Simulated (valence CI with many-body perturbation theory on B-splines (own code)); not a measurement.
Level structure of Lv34+

Calculated by valence CI with perturbative core correlation (CI+MBPT): four valence electrons over a frozen Dirac-Fock core [Xe] 4f14 5d10, radial functions for each j: 7 s, 7 p, 7 d, 7 f, 4 g, 2 h, with the one-electron correlation potential Σ1 (screened to all orders), the two-electron term Σ2, the three-electron term Σ3, Breit, model QED; selected single and double excitations, second order for the rest, scaled by the run's own slope (own B-spline code, finite nucleus).

No measured spectrum was set against this ion. As an estimate, large intervals hold to a few tenths of a per cent, small ones and those within an open d or f shell to about a per cent. The start configuration was taken from a lighter ion of the sequence.

Levels 1 to 45 of 193, with energies above the lowest level, (5f5/2^4) J=4. "Leading %" is the weight of the configuration and term that name the level; weights of strongly mixed levels are sums over their largest components and can fall short. In the jj column 3d3/2^4 stands for four electrons in 3d with j = 3/2. Lifetimes count E1, E2, E3, M1 and M2 decay at the calculated energies, and are blank where another channel may lead or the interval is too uncertain; long ones can be off by a factor of two.

| No. | Configuration | Term | J | E (cm⁻¹) | Leading % | g | Lifetime | Leading jj |
| --- | --- | --- | --- | --- | --- | --- | --- | --- |
| 1 | 5f⁴ | ⁵I | 4 | 0.0 | 39 | 0.777 |  | 5f5/2^4 (95 %) |
| 2 | 5f⁴ | ³F | 2 | 21808 | 38 | 0.854 | 109 s | 5f5/2^4 (98 %) |
| 3 | 5f⁴ | ³P | 0 | 70087 | 58 |  | 465 ms | 5f5/2^4 (96 %) |
| 4 | 5f⁴ | ⁵I | 5 | 73992 | 69 | 0.945 | 67.6 μs | 5f5/2^3 5f7/2 (96 %) |
| 5 | 5f⁴ | ⁵I | 4 | 87139 | 35 | 0.955 | 85.2 μs | 5f5/2^3 5f7/2 (94 %) |
| 6 | 5f⁴ | ⁵F | 1 | 91203 | 60 | 0.259 | 150 μs | 5f5/2^3 5f7/2 (98 %) |
| 7 | 5f⁴ | ³K | 6 | 95505 | 42 | 0.970 | 4.70 ms | 5f5/2^3 5f7/2 (92 %) |
| 8 | 5f⁴ | ³G | 3 | 98728 | 45 | 0.954 | 209 μs | 5f5/2^3 5f7/2 (98 %) |
| 9 | 5f⁴ | ⁵G | 2 | 99574 | 40 | 0.778 | 156 μs | 5f5/2^3 5f7/2 (98 %) |
| 10 | 5f⁴ | ³L | 7 | 99783 | 37 | 0.985 | 883 ms | 5f5/2^3 5f7/2 (96 %) |
| 11 | 5f⁴ | ⁵G | 3 | 102130 | 37 | 1.071 | 66.3 μs | 5f5/2^3 5f7/2 (99 %) |
| 12 | 5f⁴ | ³M | 8 | 102750 | 34 | 0.997 | 4.87 s | 5f5/2^3 5f7/2 (98 %) |
| 13 | 5f⁴ | ³P | 2 | 109130 | 30 | 1.312 | 411 μs | 5f5/2^3 5f7/2 (95 %) |
| 14 | 5f⁴ | ³G | 5 | 118160 | 24 | 1.053 | 679 μs | 5f5/2^3 5f7/2 (95 %) |
| 15 | 5f⁴ | ³F | 4 | 130130 | 28 | 1.116 | 1.08 ms | 5f5/2^3 5f7/2 (94 %) |
| 16 | 5f⁴ | ⁵D | 1 | 139110 | 61 | 1.496 | 106 μs | 5f5/2^3 5f7/2 (97 %) |
| 17 | 5f³6s | ⁵I° | 4 | 143410 | 64 | 0.684 | 31.9 μs | 5f5/2^3 6s (96 %) |
| 18 | 5f⁴ | ⁵G | 4 | 149590 | 23 | 1.092 | 453 μs | 5f5/2^3 5f7/2 (84 %) |
| 19 | 5f⁴ | ³H | 6 | 153320 | 31 | 1.053 | 1.48 ms | 5f5/2^3 5f7/2 (91 %) |
| 20 | 5f³6s | ⁵I° | 5 | 157140 | 30 | 0.951 | 115 μs | 5f5/2^3 6s (96 %) |
| 21 | 5f⁴ | ³G | 5 | 161590 | 26 | 1.118 | 675 μs | 5f5/2^3 5f7/2 (79 %) |
| 22 | 5f⁴ | ⁵I | 6 | 161910 | 57 | 1.012 | 36.0 μs | 5f5/2^2 5f7/2^2 (93 %) |
| 23 | 5f⁴ | ³F | 3 | 162050 | 25 | 1.151 | 935 μs | 5f5/2^3 5f7/2 (84 %) |
| 24 | 5f⁴ | ⁵D | 2 | 162050 | 38 | 1.268 | 480 μs | 5f5/2^3 5f7/2 (80 %) |
| 25 | 5f⁴ | ⁵I | 7 | 173610 | 49 | 1.050 | 68.0 μs | 5f5/2^2 5f7/2^2 (92 %) |
| 26 | 5f³6s | ³D° | 1 | 176130 | 44 | 0.433 | 1.32 μs | 5f5/2^3 6s (96 %) |
| 27 | 5f⁴ | ³M | 8 | 179570 | 39 | 1.064 | 77.4 μs | 5f5/2^2 5f7/2^2 (95 %) |
| 28 | 5f⁴ | ³H | 4 | 180200 | 27 | 1.003 | 34.2 μs | 5f5/2^2 5f7/2^2 (96 %) |
| 29 | 5f³6s | ³D° | 2 | 181780 | 30 | 1.156 | 1.63 μs | 5f5/2^3 6s (96 %) |
| 30 | 5f⁴ | ³G | 5 | 182180 | 18 | 1.076 | 46.9 μs | 5f5/2^2 5f7/2^2 (93 %) |
| 31 | 5f⁴ | ⁵F | 2 | 183520 | 57 | 0.974 | 41.9 μs | 5f5/2^2 5f7/2^2 (97 %) |
| 32 | 5f⁴ | ³G | 3 | 185330 | 45 | 0.959 | 46.7 μs | 5f5/2^2 5f7/2^2 (98 %) |
| 33 | 5f⁴ | ³P | 1 | 189850 | 62 | 1.014 | 64.5 μs | 5f5/2^2 5f7/2^2 (98 %) |
| 34 | 5f⁴ | ⁵S | 2 | 191320 | 40 | 1.303 | 53.3 μs | 5f5/2^2 5f7/2^2 (92 %) |
| 35 | 5f³6s | ⁵G° | 2 | 194530 | 49 | 0.574 | 17.0 μs | 5f5/2^3 6s (94 %) |
| 36 | 5f⁴ | ³M | 9 | 194920 | 73 | 1.035 | 99.6 μs | 5f5/2^2 5f7/2^2 (100 %) |
| 37 | 5f⁴ | ³F | 4 | 195810 | 42 | 1.204 | 66.7 μs | 5f5/2^2 5f7/2^2 (96 %) |
| 38 | 5f⁴ | ³L | 8 | 196920 | 60 | 1.013 | 195 μs | 5f5/2^2 5f7/2^2 (98 %) |
| 39 | 5f⁴ | ³P | 0 | 199090 | 89 |  | 166 μs | 5f5/2^2 5f7/2^2 (98 %) |
| 40 | 5f⁴ | ³H | 5 | 200170 | 40 | 1.040 | 89.1 μs | 5f5/2^2 5f7/2^2 (93 %) |
| 41 | 5f⁴ | ³F | 2 | 200260 | 38 | 0.747 | 45.4 μs | 5f5/2^2 5f7/2^2 (97 %) |
| 42 | 5f⁴ | ³I | 6 | 201570 | 47 | 1.032 | 115 μs | 5f5/2^2 5f7/2^2 (97 %) |
| 43 | 5f³6s | ³F° | 3 | 202930 | 25 | 1.045 | 3.43 μs | 5f5/2^3 6s (94 %) |
| 44 | 5f⁴ | ⁵G | 4 | 203830 | 28 | 1.060 | 49.4 μs | 5f5/2^2 5f7/2^2 (84 %) |
| 45 | 5f⁴ | ³D | 3 | 205040 | 37 | 1.134 | 104 μs | 5f5/2^2 5f7/2^2 (91 %) |

Where two levels of one J and parity lie close, their mixing, g and order are uncertain.

The ionisation energy to 5f³ ⁴I°9/2 of the next ion comes out as 1032.2 eV. All 193 levels together are meant to be complete up to 489720 cm⁻¹.

Timing: the calculation behind this took 3.5 min on one thread of Intel Xeon at 2.3 GHz. The host was shared, so the time is rough.
